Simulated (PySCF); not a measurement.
3-fluoropyridine, C₅H₄FN.
SMILES with atom numbers: `[F:1][c:2]1[cH:3][cH:4][cH:5][n:6][cH:7]1` (hydrogens: H8 on C3; H9 on C4; H10 on C5; H11 on C7)

The same species was optimised twice, with GFN2-xTB and with PBE0-D3(BJ)/def2-SVP (PySCF), and the same property calculations (PySCF, gas phase) were run on both structures.

```
  coordinate  GFN2-xTB  PBE0-D3(BJ)/def2-SVP  change
   F1–C2 (Å)     1.346                 1.329  -0.017
   C5–N6 (Å)     1.322                 1.331  +0.009
   N6–C7 (Å)     1.320                 1.327  +0.007
   C4–C5 (Å)     1.388                 1.395  +0.007
   C3–C4 (Å)     1.385                 1.392  +0.007
   C2–C7 (Å)     1.387                 1.393  +0.006
   C2–C3 (Å)     1.385                 1.388  +0.003
F1–C2–C3 (°)     119.8                 120.4    +0.6
F1–C2–C7 (°)     119.9                 119.5    -0.4
C2–C7–N6 (°)     121.8                 122.1    +0.3
C4–C5–N6 (°)     123.5                 123.2    -0.3
C3–C2–C7 (°)     120.3                 120.1    -0.2
C5–N6–C7 (°)     118.7                 118.5    -0.2
C3–C4–C5 (°)     118.5                 118.7    +0.2
C2–C3–C4 (°)     117.3                 117.4    +0.1
```

Rotational constants: A = 5913, B = 2649, C = 1829 MHz (GFN2-xTB) against A = 5869, B = 2644, C = 1823 MHz (PBE0-D3(BJ)/def2-SVP). Point groups within 0.08 Å: Cs and Cs.

On the GFN2-xTB structure: HOMO (eV) -7.72 [PBE0/pcSseg-1]; LUMO (eV) -1.10 [PBE0/pcSseg-1]; dipole (D) 2.05 [PBE0/pcSseg-1]; GIAO shielding of F1 (ppm) 301.8 [PBE0/pcSseg-1]; GIAO shielding of C2 (ppm) 17.6 [PBE0/pcSseg-1]; GIAO shielding of C3 (ppm) 58.3 [PBE0/pcSseg-1]; GIAO shielding of C4 (ppm) 57.6 [PBE0/pcSseg-1]; GIAO shielding of C5 (ppm) 35.8 [PBE0/pcSseg-1]; GIAO shielding of N6 (ppm) -101.5 [PBE0/pcSseg-1]; GIAO shielding of C7 (ppm) 42.4 [PBE0/pcSseg-1].

Q: What do these properties become on the PBE0-D3(BJ)/def2-SVP structure?

A: 
```json
{"property": "HOMO (eV)", "level": "PBE0/pcSseg-1", "on GFN2-xTB": "-7.72", "on PBE0-D3(BJ)/def2-SVP": "-7.67", "change": "+0.05"}
{"property": "LUMO (eV)", "level": "PBE0/pcSseg-1", "on GFN2-xTB": "-1.10", "on PBE0-D3(BJ)/def2-SVP": "-1.12", "change": "-0.02"}
{"property": "dipole (D)", "level": "PBE0/pcSseg-1", "on GFN2-xTB": "2.05", "on PBE0-D3(BJ)/def2-SVP": "2.05", "change": "0.00"}
{"property": "energy, GFN2-xTB geometry as zero (kcal/mol)", "level": "PBE0/pcSseg-1", "on GFN2-xTB": "0.0", "on PBE0-D3(BJ)/def2-SVP": "-0.2", "change": "-0.2"}
{"property": "GIAO shielding of F1 (ppm)", "level": "PBE0/pcSseg-1", "on GFN2-xTB": "301.8", "on PBE0-D3(BJ)/def2-SVP": "303.6", "change": "+1.8"}
{"property": "GIAO shielding of C2 (ppm)", "level": "PBE0/pcSseg-1", "on GFN2-xTB": "17.6", "on PBE0-D3(BJ)/def2-SVP": "18.0", "change": "+0.4"}
{"property": "GIAO shielding of C3 (ppm)", "level": "PBE0/pcSseg-1", "on GFN2-xTB": "58.3", "on PBE0-D3(BJ)/def2-SVP": "57.4", "change": "-0.9"}
{"property": "GIAO shielding of C4 (ppm)", "level": "PBE0/pcSseg-1", "on GFN2-xTB": "57.6", "on PBE0-D3(BJ)/def2-SVP": "55.3", "change": "-2.3"}
{"property": "GIAO shielding of C5 (ppm)", "level": "PBE0/pcSseg-1", "on GFN2-xTB": "35.8", "on PBE0-D3(BJ)/def2-SVP": "33.7", "change": "-2.1"}
{"property": "GIAO shielding of N6 (ppm)", "level": "PBE0/pcSseg-1", "on GFN2-xTB": "-101.5", "on PBE0-D3(BJ)/def2-SVP": "-105.9", "change": "-4.4"}
{"property": "GIAO shielding of C7 (ppm)", "level": "PBE0/pcSseg-1", "on GFN2-xTB": "42.4", "on PBE0-D3(BJ)/def2-SVP": "40.1", "change": "-2.3"}
```

The heavy atoms differ by 0.008 Å rms after alignment. Among bonds between heavy atoms F1–C2 changes most (-0.017 Å). Changes are differences of the printed values. Neither structure is proved a minimum here.

Wall-clock times with 11 atoms in the input: PBE0/pcSseg-1 NMR shielding (2 runs), 13 to 18 s each; PBE0-D3(BJ)/def2-SVP geometry optimisation, 37 s. They ran on one thread (processor not recorded). The times give a sense of scale, and aren't a controlled comparison.
